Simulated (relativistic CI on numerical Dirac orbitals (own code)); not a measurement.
Forbidden transitions in Rn⁴⁸⁺

Method of calculation: Dirac-Coulomb-Breit CI, orbitals from a KLI potential per configuration, QED by a radiative potential, unscaled Slater integrals (own radial code, finite nucleus).

Configuration list (outside the closed core [Ar] 3d10): 4s²4p⁶4d², 4s²4p⁶4d4f, 4s²4p⁵4d³, 4s²4p⁵4d²4f, 4s4p⁶4d³, 4s4p⁶4d²4f, 4s²4p⁶4d5s, 4s²4p⁶4f5s, 4s²4p⁶4d5p, 4s²4p⁶4d5d, 4p⁶4d³4f, 4s²4p⁵4d²5s, 4s²4p⁶4d5f, 4s4p⁶4d4f5s, 4s²4p⁶4d5g, 4s²4p⁶5s5p, 4s²4p⁵4d²5d, 4s4p⁶4d²5s, 4s²4p⁶4d6s, 4s²4p⁶4d6d, 4s²4p⁶4f², 4s²4p⁵4f³, 4s4p⁶4f³, 4p⁶4d⁴, 4p⁵4d⁵, 4p⁵4d⁴4f, 4s²4p⁶4f5p, 4s²4p⁵4f²5p, 4s4p⁶4f²5p, 4s²4p⁶5s², 4s²4p⁵4f5s², 4s4p⁶4f5s², 4s²4p⁶5p², 4s²4p⁵4f5p², 4s4p⁶4f5p², 4p⁶4d³5s, 4p⁵4d⁴5s, 4p⁵4d³4f5s, 4s4p⁶4d5s², 4s4p⁵4d4f5s², 4p⁶4d4f5s². Double excitations out of closed p, d and f shells are left out; levels of such configurations are missing from the list, as are those of other unlisted configurations, and high levels can miss mixing partners. These lack a partner that the ground configuration has and come out too high: 4s²4p⁵4d²5s, 4s²4p⁵4d²5d, 4s4p⁶4d²5s.

| λ vac (Å) | Lower | Upper | Type | A (s⁻¹) | E lower (Ry) | E upper (Ry) |
| --- | --- | --- | --- | --- | --- | --- |
| 49.605 | 4s²4p⁶4d² ¹G4 [6] | 4s²4p⁵4d³ ³H°6 [53] | M2 | 2.63e+04 | 3.4698 | 21.8403 |
| 59.437 | 4s²4p⁵4d³ ³G°5 [45] | 4s²4p⁵4d³ ³I°6 [137] | M1 | 2.07e+06 | 21.2860 | 36.6176 |
| 59.587 | 4s²4p⁵4d³ ³I°7 [46] | 4s²4p⁵4d³ ³I°6 [137] | M1 | 4.46e+07 | 21.3245 | 36.6176 |
| 60.149 | 4s²4p⁵4d³ ³D°2 [43] | 4s²4p⁵4d³ ³P°0 [131] | E2 | 4.11e+06 | 21.1315 | 36.2817 |
| 60.678 | 4s²4p⁵4d³ ³P°1 [44] | 4s²4p⁵4d³ ³P°0 [131] | M1 | 1.46e+07 | 21.2636 | 36.2817 |
| 61.667 | 4s²4p⁵4d³ ³H°6 [53] | 4s²4p⁵4d³ ³I°6 [137] | E2 | 1.90e+06 | 21.8403 | 36.6176 |
| 61.667 | 4s²4p⁵4d³ ³H°6 [53] | 4s²4p⁵4d³ ³I°6 [137] | M1 | 2.26e+07 | 21.8403 | 36.6176 |
| 63.095 | 4s²4p⁵4d³ ³D°1 [52] | 4s²4p⁵4d³ ³P°0 [131] | M1 | 2.92e+07 | 21.8388 | 36.2817 |
| 66.709 | 4s²4p⁶4d4f ³H°5 [65] | 4s²4p⁵4d³ ³I°6 [137] | M1 | 2.94e+06 | 22.9574 | 36.6176 |
| 68.495 | 4s²4p⁵4d³ ³P°1 [67] | 4s²4p⁵4d³ ³P°0 [131] | M1 | 6.38e+06 | 22.9775 | 36.2817 |
| 71.446 | 4s²4p⁵4d³ ³D°1 [74] | 4s²4p⁵4d³ ³P°0 [131] | M1 | 8.14e+06 | 23.5270 | 36.2817 |
| 73.035 | 4s²4p⁵4d³ ³D°1 [75] | 4s²4p⁵4d³ ³P°0 [131] | M1 | 8.05e+06 | 23.8045 | 36.2817 |
| 230.15 | 4s²4p⁶4d² ³P1 [5] | 4s²4p⁶4d² ¹S0 [9] | M1 | 1.34e+06 | 3.4637 | 7.4232 |
| 246.28 | 4s²4p⁵4d³ ³G°5 [19] | 4s²4p⁵4d³ ³H°6 [53] | M1 | 9.38e+04 | 18.1402 | 21.8403 |
| 256.76 | 4s²4p⁶4d² ³F3 [3] | 4s²4p⁶4d² ¹D2 [8] | M1 | 1.26e+05 | 2.9627 | 6.5119 |
| 273.83 | 4s²4p⁶4d² ³F2 [1] | 4s²4p⁶4d² ³P2 [4] | M1 | 3.05e+05 | 0.0000 | 3.3278 |
| 279.44 | 4s²4p⁶4d² ³F3 [3] | 4s²4p⁶4d² ³F4 [7] | M1 | 6.57e+05 | 2.9627 | 6.2238 |
| 279.65 | 4s²4p⁵4d²4f ⁵K8 [197] | 4s²4p⁵4d²4f ⁵K9 [346] | M1 | 3.54e+05 | 38.9594 | 42.2180 |
| 282.64 | 4s²4p⁵4d³ ⁵G°5 [39] | 4s²4p⁵4d³ ³H°6 [77] | M1 | 4.50e+05 | 20.8236 | 24.0477 |
| 286.20 | 4s²4p⁶4d² ³P2 [4] | 4s²4p⁶4d² ¹D2 [8] | M1 | 5.32e+05 | 3.3278 | 6.5119 |
| 293.66 | 4s²4p⁵4d³ ³H°6 [23] | 4s²4p⁵4d³ ³I°7 [46] | M1 | 2.22e+05 | 18.2213 | 21.3245 |
| 298.96 | 4s²4p⁶4d² ³P1 [5] | 4s²4p⁶4d² ¹D2 [8] | M1 | 2.33e+05 | 3.4637 | 6.5119 |
| 301.77 | 4s²4p⁵4d³ ⁵G°6 [40] | 4s²4p⁵4d³ ³H°6 [77] | M1 | 4.50e+05 | 21.0280 | 24.0477 |
| 307.58 | 4s²4p⁶4d² ³F2 [1] | 4s²4p⁶4d² ³F3 [3] | M1 | 6.35e+05 | 0.0000 | 2.9627 |
| 309.57 | 4s²4p⁵4d³ ³G°5 [28] | 4s²4p⁵4d³ ³H°6 [53] | M1 | 1.30e+05 | 18.8967 | 21.8403 |
| 315.56 | 4s²4p⁵4d³ ³G°5 [19] | 4s²4p⁵4d³ ⁵G°6 [40] | M1 | 1.23e+05 | 18.1402 | 21.0280 |
| 324.67 | 4s²4p⁵4d³ ³H°6 [23] | 4s²4p⁵4d³ ⁵G°6 [40] | M1 | 3.75e+05 | 18.2213 | 21.0280 |
| 329.96 | 4s²4p⁵4d³ ³G°5 [45] | 4s²4p⁵4d³ ³H°6 [77] | M1 | 1.39e+05 | 21.2860 | 24.0477 |
| 330.88 | 4s²4p⁶4d² ¹G4 [6] | 4s²4p⁶4d² ³F4 [7] | M1 | 1.88e+05 | 3.4698 | 6.2238 |
| 345.52 | 4s²4p⁶4d² ³P0 [2] | 4s²4p⁶4d² ³P1 [5] | M1 | 3.00e+05 | 0.8263 | 3.4637 |

Terms are leading LS components. Brackets give the number of a level in order of energy, since labels repeat. The list gives strong lines, with weight on those to low levels, among the lowest 400 of 8130 levels, so that lines to higher ones, which can be the strongest, are missing. Levels whose partners in the same complex of configurations lie outside the list can be far off, and so can their lines. Rates are taken at the computed energies, electric ones in the length gauge.

At this charge energies of transitions that change n are usually good to better than 1 %, and those within a shell (Δn = 0) to a few per cent.

LS names give the leading component of a level, which can be under half, so a name can repeat, a term be missing and a line seem to break the LS rules.

Cost: the run behind this took 10 s (wall time) on one thread of Intel Xeon 6975P-C (Granite Rapids). The host was shared with other jobs.
